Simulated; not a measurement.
All-electron atom: the plutonium ion Pu90+ in [He] 2s2.

Method: non-relativistic Kohn-Sham, LDA (Slater exchange, Perdew-Wang correlation), spin-unpolarised, spherical densities, point nucleus; relativity is left out, which matters for an element this heavy; computed with a radial shooting solver on a logarithmic mesh with Libxc functionals.

Energy parts (eV):
| part | energy |
|---|---|
| total | -296312.81 |
| kinetic | 296299.78 |
| electron-nucleus | -596826.16 |
| Hartree | 6051.56 |
| exchange-correlation | -1837.98 |

Orbitals (lengths in bohr, moments of r in powers of bohr; r(max) is where P^2 peaks):
orbital  occ.  eigenvalue (eV)      <r^2>   r(max)       <r^4>  <1/r>
1s          2        -116923.3  0.0003436  0.01067   2.960e-07  93.58
2s          2        -28511.45   0.004912  0.05647  0.00003949  23.08

The highest occupied level is 2s at -28511 eV. For comparison, the ionisation energy in NIST's Atomic Spectra Database is 34100 eV (theoretical). In exact Kohn-Sham theory the highest level is minus the ionisation energy; the functional's error, spin-orbit coupling or QED terms that a run lacks, the filling of open shells and the uncertainty of a tabulated value can all part the two. The electron density at the nucleus is 5.876e+05 e/bohr^3. The density falls to 0.001 e/bohr^3 at r = 0.25 bohr.

Cost: the calculation behind this took 0.02 s on one thread (processor not recorded).
